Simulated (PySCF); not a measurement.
Cards and structures have been mixed up. Pair them.

Structures:
1. `C#C[C@@H](C(C)=O)C(F)(F)F`
2. `C(F)(C1=NC1)(C(F)(F)F)F`
3. `C#C/C(C)=C\C#CC=C`
4. `C=C1C=CC(=O)C=C1`
5. `CSc1pcccp1`

Card P (geometry GFN2-xTB):
- Rotational constants A, B, C: 2.039, 1.142, 1.006 GHz
- Static isotropic polarisability (PBE0/def2-SVPD): 55.8 au
- Point group: C1
- Strongest line among the 8 lowest singlet transitions (TDDFT PBE0/def2-SVPD): S8 at 9.00 eV (138 nm, f = 0.141)
- Lowest triplet excitation (Tamm–Dancoff) (TDA PBE0/def2-SVPD): 4.01 eV

Card Q (geometry GFN2-xTB):
* Rotational constants A, B, C: 3.747, 0.731, 0.614 GHz
* Static isotropic polarisability (PBE0/def2-SVPD): 127.4 au
* Strongest line among the 6 lowest singlet transitions (TDDFT PBE0/def2-SVPD): S1 at 4.07 eV (304 nm, f = 0.699)
* Point group: Cs
* Lowest triplet excitation (Tamm–Dancoff) (TDA PBE0/def2-SVPD): 2.35 eV
* Lowest singlet excitation (TDDFT PBE0/def2-SVPD): 4.07 eV (304 nm, f = 0.699)

Card R (geometry GFN2-xTB):
- Rotational constants A, B, C: 5.382, 1.647, 1.261 GHz
- Static isotropic polarisability (wB97X-D/def2-SVPD): 91.8 au
- Strongest line among the 8 lowest singlet transitions (TDDFT wB97X-D/def2-SVPD): S3 at 4.74 eV (261 nm, f = 0.634)
- 13C chemical shifts (computed TMS as zero) by class (GIAO PBE0/pcSseg-1): 189.1 (1 C), 145.7 (1 C), 144.4 (2 C), 138.3 (1 C), 137.1 (2 C) ppm
- Lowest triplet excitation (Tamm–Dancoff) (TDA wB97X-D/def2-SVPD): 2.39 eV

Card S (geometry GFN2-xTB):
* Rotational constants A, B, C: 1.608, 1.264, 0.956 GHz
* Static isotropic polarisability (PBE0/def2-SVPD): 73.1 au
* Strongest line among the 6 lowest singlet transitions (TDDFT PBE0/def2-SVPD): S3 at 6.44 eV (193 nm, f = 0.027)
* Lowest singlet excitation (TDDFT PBE0/def2-SVPD): 4.41 eV (281 nm, f = 0.003)
* HOMO energy (PBE0/def2-SVPD): -7.91 eV

Card T (geometry GFN2-xTB):
* Rotational constants A, B, C: 2.102, 0.991, 0.747 GHz
* Static isotropic polarisability (wB97X-D/def2-SVPD): 127.8 au
* Lowest singlet excitation (TDDFT wB97X-D/def2-SVPD): 3.64 eV (341 nm, f = 0.000)
* Lowest triplet excitation (Tamm–Dancoff) (TDA wB97X-D/def2-SVPD): 2.97 eV
* Isotropic shieldings of nuclei other than C and H, by class (GIAO PBE0/pcSseg-1): 19 (2 P), 462 (1 S) ppm
* Dipole moment (wB97X-D/def2-SVPD): 2.66 D
* HOMO energy (wB97X-D/def2-SVPD): -8.42 eV

Each SMILES stands for a single optimised conformer of the isolated species, non-relativistic unless stated. Electronic properties by PySCF. NMR classes are plain means over equivalent atoms (diastereotopic ones count apart unless rotation or inversion swaps them), as if these changed places fast.

**Question.** Which card belongs to which structure?

**Answer.** P = 2, Q = 3, R = 4, S = 1, T = 5. What ties each card to its structure:
- 1 (card S), C6H5F3O, monoisotopic mass 150.0 u, 10 heavy atoms: an asymmetric top with C = 0.956 GHz; polarisability 73.1 au for 76 electrons.
- 2 (card P), C4H2F5N, monoisotopic mass 159.0 u, 10 heavy atoms: an asymmetric top with C = 1.006 GHz; polarisability 55.8 au for 78 electrons.
- 3 (card Q), C9H8, monoisotopic mass 116.1 u, 9 heavy atoms: point group Cs; an asymmetric top with C = 0.614 GHz, the lowest such constant on the cards; polarisability 127.4 au for 62 electrons.
- 4 (card R), C7H6O, monoisotopic mass 106.0 u, 8 heavy atoms: 7 C in 5 classes; the least shielded carbon (189.1 ppm) is a ketone carbonyl carbon; an asymmetric top with C = 1.261 GHz, the highest such constant on the cards; polarisability 91.8 au for 56 electrons.
- 5 (card T), C5H6P2S, monoisotopic mass 160.0 u, 8 heavy atoms: an asymmetric top with C = 0.747 GHz; polarisability 127.8 au for 82 electrons; dipole 2.66 D.

Wall time of the runs: PBE0/pcSseg-1 NMR shielding (2 runs, 14 atoms), 14 to 26 s each; TDDFT wB97X-D/def2-SVPD (2 runs, 14 atoms), 32 to 46 s each; TDDFT PBE0/def2-SVPD (3 runs, 12 to 17 atoms), 52 s to 2 min each. They ran on one thread of various Arm Neoverse and Intel Xeon processors (where recorded). This isn't a like-for-like benchmark. Some hosts were shared, so the times are rough.
